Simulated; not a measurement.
Reaction (germylene formation by 1,1-elimination): `C[O][GeH]([F])[AlH2]` → `[F][AlH2]` + `C[O][GeH]`

Isolated molecules relaxed with PBE0-D4/def2-TZVP; ΔE leaves out vibrations. CCSD(T)/CBS is the MP2 limit (def2-TZVPP, def2-QZVPP) plus CCSD(T) − MP2 in def2-TZVPP, frozen cores. This one scheme is used for every species. For Ge outer-core shells are correlated without core-valence functions, which leaves a few kJ/mol of doubt a bond. Scalar relativity is left out up to krypton. Each species was taken in one conformer, which may not be the lowest.

`C[O][GeH]([F])[AlH2]`:

Cartesian coordinates in Å:
```
C -1.744 0.473 -1.079
O -0.806 -0.300 -0.363
Ge 0.647 0.466 0.314
F 1.588 1.032 -1.058
Al 1.812 -1.433 1.443
H -2.041 1.373 -0.525
H -2.635 -0.138 -1.242
H -1.349 0.780 -2.053
H 0.210 1.792 0.986
H 1.610 -1.640 3.001
H 2.707 -2.405 0.575
```

`[F][AlH2]`:

Cartesian coordinates in Å:
```
F -0.352 0.569 1.447
Al 0.012 -0.019 -0.050
H 1.296 0.563 -0.754
H -0.956 -1.112 -0.644
```

`C[O][GeH]`:

```xyz
7

C    -0.280    0.353   -0.664
O     0.794    0.554    0.222
Ge    1.206   -0.397    1.661
H    -0.911    1.247   -0.681
H    -0.891   -0.510   -0.373
H     0.107    0.191   -1.675
H    -0.025   -1.437    1.510
```

| level | ΔE (eV) |
| --- | --- |
| SCS-MP2/def2-TZVPP | 0.09 |
| CCSD/CBS(def2) | 0.01 |

Q: What does CCSD(T)/CBS give? (Best estimate.)

A: Computed: +0.02 eV. The listed levels differ from it by 0.07, -0.01 eV.

Largest T1 diagnostic among the species: 0.016.

Leaving LDA and LC-ωPBE aside and taking each functional with its dispersion term where it has one, the values, not all of them listed here, spread over 0.50 eV, from BLYP-D4 to PBE-QIDH. LDA lies +0.30 eV from PBE without D4. From PBE to PBE0 (25 % exact exchange), in def2-TZVPP and without D4, ΔE moves by +0.14 eV.

CCSD(T)/CBS has its own doubt, a few kJ/mol and more with outer-core shells, so smaller differences from it don't rank the levels.

Wall-clock times of runs on species here (4 to 11 atoms): LC-wPBE/def2-TZVPP single point (2 runs), 0.4 to 1.9 s each on 4 threads; BLYP-D4/def2-TZVPP single point (3 runs), 0.3 to 1.6 s each on 2 to 4 threads; CCSD(T)/def2-QZVPP single point, 4.2 s on 4 threads; MP2/def2-QZVPP single point (2 runs), 16 to 17 s each on 2 to 4 threads; CCSD(T)/def2-TZVPP single point (3 runs), 0.6 to 73 s each on 2 to 4 threads; PBE0-D4/def2-TZVP vibrational analysis (3 runs), 3 s to 2.1 min each on 2 to 4 threads. They ran on Arm Neoverse V2 or Intel Xeon 6975P-C (where recorded). Some hosts were shared with other jobs. The program was a development build.
